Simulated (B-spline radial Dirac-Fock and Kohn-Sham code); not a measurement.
**The free radium atom: differential elastic cross section for electrons at 721 eV**

These are calculated numbers from an atomic code on a B-spline grid; the model is relativistic (Dirac) partial waves in the static field of the Dirac-Fock atom with Furness-McCarthy exchange, without polarisation or absorption potentials.

```csv
θ (°),dσ/dΩ (Å²/sr),Sherman function
0,141,0.000
0.5,139,0.000
1,132,0.000
2,111,0.000
4,61.1,0.000
8,15.4,0.001
12,5.33,0.000
16,2.30,-0.004
24,0.662,-0.023
32,0.273,-0.004
45,0.200,0.083
60,0.0416,0.042
75,0.0512,-0.111
90,0.108,0.057
105,0.0112,0.179
120,0.0679,-0.192
135,0.114,-0.105
150,0.00500,-0.301
165,0.121,0.016
180,0.290,0.000
```

The total elastic cross section is 5.35 Å², the first transport cross section 0.946 Å² and the second, weighted with (3/2) sin²θ, 1.10 Å². The mean deflection is ⟨1 − cos θ⟩ = 0.177, and 7.4 % of the collisions scatter beyond 90°.

On this grid of angles the cross section has minima near 60°, 105°, 150°, from interference among the few low partial waves with large phase shifts.

Phase shifts modulo π (rad) for κ = −1 to −5: -0.541, 0.348, 1.274, -1.047, -0.021.
